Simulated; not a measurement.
The numbers below are computed, except where a source is named.
Ar IV, configuration [Ne] 3s2 3p3.

Code: a radial shooting solver on a logarithmic mesh with Libxc functionals. Model: scalar-relativistic Kohn-Sham, SCAN, spin-polarised, spherical densities, finite nucleus; open shells are filled with parallel spins first; meta-GGA in the generalised Kohn-Sham scheme; Fermi nuclear charge, rms radius 3.4274 fm.

Energy parts (hartree):
total: -526.39408
kinetic: 529.28216
electron-nucleus: -1230.71796
Hartree: 204.85717
exchange-correlation: -29.81545

Orbitals (lengths in bohr, moments of r in powers of bohr; <r^-3> diverges for s and p1/2; r(max) is where P^2 peaks):
orbital  occ.  eigenvalue (hartree)   r(max)     <r^2>  <r^-3>
1s up       1             -117.0825  0.05608  0.009898       -
1s down     1             -117.0422  0.05607  0.009892       -
2s up       1             -12.89442   0.3375    0.2013       -
2s down     1             -12.87151   0.3379    0.2009       -
2p up       3             -10.36344   0.2804    0.1746   128.0
2p down     3             -10.31882   0.2811    0.1744   127.5
3s up       1              -2.53652    1.132     1.895       -
3s down     1              -2.30360    1.133     1.948       -
3p up       3              -1.92637    1.197     2.217   14.12

The highest occupied level is 3p up at -52.419 eV. For comparison, the ionisation energy in NIST's Atomic Spectra Database is 59.6 eV (semi-empirical). In exact Kohn-Sham theory the highest level is minus the ionisation energy, but local and semilocal functionals leave it too shallow, through self-interaction and a potential that decays too fast; potentials with the right tail come closer. The electron density at the nucleus is 4354 e/bohr^3 (large components only). Summed over all electrons, <r^2> = 11.96 bohr^2, which gives a Langevin (diamagnetic) susceptibility term of -9.48 x 10^-6 cm^3/mol. Spin moment in Bohr magnetons: 3. The density falls to 0.001 e/bohr^3 at r = 2.95 bohr.

Empty levels of this run are not shown, since the potential may be unsettled where no density lies.

Run time: the calculation behind this took 0.18 s of wall time on one thread (processor not recorded).
